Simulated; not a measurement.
Relaxation of Cl2H4OSi2 (intended: SMILES [SiH3]O[SiH](Cl)Cl; bond Si1-H6 stretched by 0.9 A). Method: PBE0/def2-TZVP, restricted.

Input:
```yaml
crystal:
  periodic: [false, false, false]
  atoms:
    - { symbol: Si, position_ang: [-1.3739, -0.3175, 0.1791] }
    - { symbol: O, position_ang: [-0.0679, 0.1126, 1.2185] }
    - { symbol: Si, position_ang: [1.2964, 0.4815, 0.226] }
    - { symbol: Cl, position_ang: [0.9282, 2.1244, -1.0283] }
    - { symbol: Cl, position_ang: [1.9144, -1.1788, -0.9006] }
    - { symbol: H, position_ang: [-0.8314, -2.2376, -1.1019] }
    - { symbol: H, position_ang: [-1.7277, 0.8036, -0.7051] }
    - { symbol: H, position_ang: [-2.5498, -0.6368, 1.0016] }
    - { symbol: H, position_ang: [2.4117, 0.8487, 1.1107] }
basis:
  gaussian: { orbitals: def2-TZVP }
hamiltonian:
  xc: pbe0
magnetization:
  spin_polarized: false
relax:
  f_tol: 0.004
  max_steps: 150
  escape_saddle: false
```

Output:

```
[...]
these checks for a lower state are left out or cut short: starts, cluster_reference, orbital_swaps, neighbouring_geometries, increment
integrals: 0.16 GiB planned
1399 factors; their error is unknown
mean field: 1.36 GiB planned
mean field -42902.15757846 eV, -1576.6252108814 hartree, gradient 1.1e-5 eV, S^2 0.000000; 0 other end points of the search recorded, 0 dependent functions left out
the calculation of the forces begins
reference -42902.15761347 eV, -1576.6252121682 hartree; 37, 37 occupied and 166, 166 virtual orbitals, 1399 factors
relax step   3: F+E_penalty+E_count = -42902.15757846 eV  Δ(F+E_penalty+E_count) = -1.015e0 eV  max|allowed force component| = 2.452e0 eV/Å  Δτ_max = 0.1950 Å  (29 SCF iters, accepted)
these checks for a lower state are left out or cut short: starts, cluster_reference, orbital_swaps, neighbouring_geometries, increment
integrals: 0.16 GiB planned
1399 factors; their error is unknown
mean field: 1.36 GiB planned
mean field evaluation 32: about -42902.6352 eV, gradient 1.2e-1 eV
mean field -42902.78075814 eV, -1576.6481123123 hartree, gradient 8.5e-6 eV, S^2 0.000000; 0 other end points of the search recorded, 0 dependent functions left out
the calculation of the forces begins
reference -42902.78079331 eV, -1576.6481136047 hartree; 37, 37 occupied and 166, 166 virtual orbitals, 1399 factors
relax step   4: F+E_penalty+E_count = -42902.78075814 eV  Δ(F+E_penalty+E_count) = -6.232e-1 eV  max|allowed force component| = 8.708e-1 eV/Å  Δτ_max = 0.1937 Å  (30 SCF iters, accepted)
these checks for a lower state are left out or cut short: starts, cluster_reference, orbital_swaps, neighbouring_geometries, increment
integrals: 0.16 GiB planned
1399 factors; their error is unknown
mean field: 1.36 GiB planned
mean field -42903.04276985 eV, -1576.6577410651 hartree, gradient 2.3e-5 eV, S^2 0.000000; 0 other end points of the search recorded, 0 dependent functions left out
the calculation of the forces begins
reference -42903.04280579 eV, -1576.6577423861 hartree; 37, 37 occupied and 166, 166 virtual orbitals, 1399 factors
relax step   5: F+E_penalty+E_count = -42903.04276985 eV  Δ(F+E_penalty+E_count) = -2.620e-1 eV  max|allowed force component| = 3.081e-1 eV/Å  Δτ_max = 0.1883 Å  (34 SCF iters, accepted)
these checks for a lower state are left out or cut short: starts, cluster_reference, orbital_swaps, neighbouring_geometries, increment
integrals: 0.16 GiB planned
1399 factors; their error is unknown
mean field: 1.37 GiB planned
mean field -42903.08474548 eV, -1576.6592836410 hartree, gradient 1.8e-5 eV, S^2 0.000000; 0 other end points of the search recorded, 0 dependent functions left out
the calculation of the forces begins
reference -42903.08478167 eV, -1576.6592849709 hartree; 37, 37 occupied and 166, 166 virtual orbitals, 1399 factors
relax step   6: F+E_penalty+E_count = -42903.08474548 eV  Δ(F+E_penalty+E_count) = -4.198e-2 eV  max|allowed force component| = 3.893e-1 eV/Å  Δτ_max = 0.1223 Å  (29 SCF iters, accepted)
these checks for a lower state are left out or cut short: starts, cluster_reference, orbital_swaps, neighbouring_geometries, increment
integrals: 0.16 GiB planned
1399 factors; their error is unknown
mean field: 1.37 GiB planned
mean field -42903.11778993 eV, -1576.6604980021 hartree, gradient 1.3e-5 eV, S^2 0.000000; 0 other end points of the search recorded, 0 dependent functions left out
the calculation of the forces begins
reference -42903.11782596 eV, -1576.6604993262 hartree; 37, 37 occupied and 166, 166 virtual orbitals, 1399 factors
relax step   7: F+E_penalty+E_count = -42903.11778993 eV  Δ(F+E_penalty+E_count) = -3.304e-2 eV  max|allowed force component| = 1.565e-1 eV/Å  Δτ_max = 0.1236 Å  (29 SCF iters, accepted)
these checks for a lower state are left out or cut short: starts, cluster_reference, orbital_swaps, neighbouring_geometries, increment
integrals: 0.16 GiB planned
1399 factors; their error is unknown
mean field: 1.36 GiB planned
mean field evaluation 64: about -42903.1258 eV, gradient 3.2e-4 eV
mean field -42903.12576690 eV, -1576.6607911503 hartree, gradient 8.3e-6 eV, S^2 0.000000; 0 other end points of the search recorded, 0 dependent functions left out
the calculation of the forces begins
reference -42903.12580317 eV, -1576.6607924834 hartree; 37, 37 occupied and 166, 166 virtual orbitals, 1399 factors
relax step   8: F+E_penalty+E_count = -42903.12576690 eV  Δ(F+E_penalty+E_count) = -7.977e-3 eV  max|allowed force component| = 1.153e-1 eV/Å  Δτ_max = 0.1045 Å  (29 SCF iters, accepted)
these checks for a lower state are left out or cut short: starts, cluster_reference, orbital_swaps, neighbouring_geometries, increment
integrals: 0.16 GiB planned
1399 factors; their error is unknown
mean field: 1.36 GiB planned
mean field -42903.12713664 eV, -1576.6608414876 hartree, gradient 2.4e-5 eV, S^2 0.000000; 0 other end points of the search recorded, 0 dependent functions left out
the calculation of the forces begins
reference -42903.12717293 eV, -1576.6608428212 hartree; 37, 37 occupied and 166, 166 virtual orbitals, 1399 factors
relax step   9: F+E_penalty+E_count = -42903.12713664 eV  Δ(F+E_penalty+E_count) = -1.370e-3 eV  max|allowed force component| = 1.050e-2 eV/Å  Δτ_max = 0.0155 Å  (29 SCF iters, accepted)
these checks for a lower state are left out or cut short: starts, cluster_reference, orbital_swaps, neighbouring_geometries, increment
integrals: 0.16 GiB planned
1399 factors; their error is unknown
mean field: 1.36 GiB planned
mean field -42903.12719268 eV, -1576.6608435468 hartree, gradient 2.4e-5 eV, S^2 0.000000; 0 other end points of the search recorded, 0 dependent functions left out
the calculation of the forces begins
reference -42903.12722899 eV, -1576.6608448811 hartree; 37, 37 occupied and 166, 166 virtual orbitals, 1399 factors
relax step  10: F+E_penalty+E_count = -42903.12719268 eV  Δ(F+E_penalty+E_count) = -5.603e-5 eV  max|allowed force component| = 9.145e-3 eV/Å  Δτ_max = 0.0076 Å  (30 SCF iters, accepted)
these checks for a lower state are left out or cut short: starts, cluster_reference, orbital_swaps, neighbouring_geometries, increment
integrals: 0.16 GiB planned
1399 factors; their error is unknown
mean field: 1.36 GiB planned
mean field -42903.12720075 eV, -1576.6608438434 hartree, gradient 1.1e-5 eV, S^2 0.000000; 0 other end points of the search recorded, 0 dependent functions left out
the calculation of the forces begins
reference -42903.12723706 eV, -1576.6608451779 hartree; 37, 37 occupied and 166, 166 virtual orbitals, 1399 factors
relax step  11: F+E_penalty+E_count = -42903.12720075 eV  Δ(F+E_penalty+E_count) = -8.071e-6 eV  max|allowed force component| = 8.381e-4 eV/Å  Δτ_max = 0.0034 Å  (24 SCF iters, accepted)
these checks for a lower state are left out or cut short: starts, cluster_reference, orbital_swaps, neighbouring_geometries, increment
integrals: 0.16 GiB planned
1399 factors; their error is unknown
mean field: 1.36 GiB planned
mean field -42903.12720085 eV, -1576.6608438471 hartree, gradient 1.9e-5 eV, S^2 0.000000; 0 other end points of the search recorded, 0 dependent functions left out
the calculation of the forces begins
reference -42903.12723717 eV, -1576.6608451820 hartree; 37, 37 occupied and 166, 166 virtual orbitals, 1399 factors
relax step  12: F+E_penalty+E_count = -42903.12720085 eV  Δ(F+E_penalty+E_count) = -1.013e-7 eV  max|allowed force component| = 3.121e-3 eV/Å  Δτ_max = 0.0041 Å  (23 SCF iters, accepted)
integrals: 0.16 GiB planned
1399 factors; their error is unknown
mean field: 1.36 GiB planned
mean field evaluation 96: about -42889.1653 eV, gradient 8.9e1 eV
mean field -42903.12720085 eV, -1576.6608438471 hartree, gradient 1.9e-5 eV, S^2 0.000000; 1 other end points of the search recorded, 0 dependent functions left out
the calculation of the forces begins
reference -42903.12723717 eV, -1576.6608451820 hartree; 37, 37 occupied and 166, 166 virtual orbitals, 1399 factors
Total energy: -42903.12723717 eV, -1576.6608451820 hartree
Atom 0 at    -1.523022    -0.514054     0.053884 Å, force     0.002007     0.000315    -0.000564 eV/Å
Atom 1 at    -0.033680     0.001751     0.535001 Å, force    -0.001393     0.000195     0.001393 eV/Å
Atom 2 at     1.447887     0.492786     0.154449 Å, force    -0.000077    -0.000205    -0.003121 eV/Å
Atom 3 at     1.359927     2.190979    -0.971890 Å, force    -0.000917     0.002668     0.000657 eV/Å
Atom 4 at     2.412188    -0.945697    -0.923359 Å, force     0.001167    -0.002913     0.000782 eV/Å
Atom 5 at    -1.392029    -1.802337    -0.668782 Å, force     0.000065    -0.000226    -0.000022 eV/Å
Atom 6 at    -2.139759     0.502490    -0.832497 Å, force    -0.000028     0.000243     0.000728 eV/Å
Atom 7 at    -2.341856    -0.693287     1.274818 Å, force    -0.000278    -0.000004    -0.000036 eV/Å
Atom 8 at     2.210344     0.767471     1.378376 Å, force    -0.000546    -0.000075     0.000183 eV/Å
Dipole moment:    -0.194683    -0.063715     0.147696 e Å
```

Vibrations at the relaxed geometry, end of the output:

```
Atom 0 at    -1.523022    -0.514054     0.053884 Å, force     0.002044     0.000365    -0.000522 eV/Å
Atom 1 at    -0.033680     0.001751     0.535002 Å, force    -0.001410     0.000147     0.001408 eV/Å
Atom 2 at     1.447887     0.492786     0.154449 Å, force    -0.000146    -0.000197    -0.003139 eV/Å
Atom 3 at     1.359927     2.190979    -0.971890 Å, force    -0.000894     0.002620     0.000654 eV/Å
Atom 4 at     2.412187    -0.945697    -0.923359 Å, force     0.001183    -0.002862     0.000768 eV/Å
Atom 5 at    -1.392029    -1.802337    -0.668782 Å, force     0.000066    -0.000239    -0.000013 eV/Å
Atom 6 at    -2.139759     0.502490    -0.832497 Å, force    -0.000009     0.000257     0.000713 eV/Å
Atom 7 at    -2.341856    -0.693287     1.274818 Å, force    -0.000281    -0.000010    -0.000048 eV/Å
Atom 8 at     2.210345     0.767471     1.378376 Å, force    -0.000555    -0.000081     0.000180 eV/Å
Dipole moment:    -0.194680    -0.063715     0.147696 e Å
Vibrations: 23.16 31.60 66.04 179.28 250.52 316.81 498.62 589.39 629.45 724.92 729.83 810.97 837.69 954.30 954.85 974.04 1146.77 2243.42 2247.54 2256.67 2314.76 cm⁻¹, zero-point energy 1.164250 eV
```

Outcome: the intended bonds are there; minimum. Bonds are judged by distance (1.2 times the sum of covalent radii, 1.32 for bridging hydrogen, 1.5 where pieces are held stiffly; atoms across a flat four-ring of two O, N, S or halogen bridges, and doubly bridged s-block atoms, are not joined).
